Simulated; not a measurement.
Consider the redistribution: `COB(O)Cl` + `C[SiH2][SnH2][SH]` → `C[SiH2]B(O)Cl` + `C[O][SnH2][SH]`.

Calculated with an electronic-structure code (gas phase, PBE0-D4/def2-TZVP geometries, no zero-point term in ΔE). CCSD(T)/CBS is the MP2 limit (def2-TZVPP, def2-QZVPP) plus CCSD(T) − MP2 in def2-TZVPP, frozen cores. This one scheme is used for every species. Functionals use def2-TZVPP. def2 core potentials past Kr. For Sn outer-core shells are correlated without core-valence functions, which leaves a few kJ/mol of doubt a bond. Each species was taken in one conformer, which may not be the lowest.

| level | ΔE (kJ/mol) |
| --- | --- |
| PBE0 | 167.5 |
| CCSD/CBS(def2) | 164.0 |

(1) What does CCSD(T)/CBS give? (An estimate is asked.)

Largest T1 diagnostic among the species: 0.013.

## Answers

(1) The program gave: +160.9 kJ/mol. The listed levels differ from it by 6.6, 3.1 kJ/mol.

In def2-TZVPP, CCSD(T) changes the Hartree–Fock value by −10.4 kJ/mol (the triples alone add −3.1 kJ/mol) and MP2 changes it by −6.3 kJ/mol. From PBE to PBE0 (25 % exact exchange), in def2-TZVPP and without D4, ΔE moves by +10.0 kJ/mol.

CCSD(T)/CBS has its own doubt, a few kJ/mol and more with outer-core shells, so smaller differences from it don't rank the levels.

Wall times of runs on species here (9 to 12 atoms): PBE0-D4/def2-TZVPP single point (4 runs), 2.5 to 4.6 s each on 2 to 4 threads; CCSD(T)/def2-TZVPP single point (4 runs), 3 s to 5.4 min each on 2 to 4 threads, plus one NVIDIA H100 GPU for 2 of the runs. They ran on various AMD EPYC and Arm Neoverse processors. The hosts and some GPUs were shared with other jobs. The program was a development build.
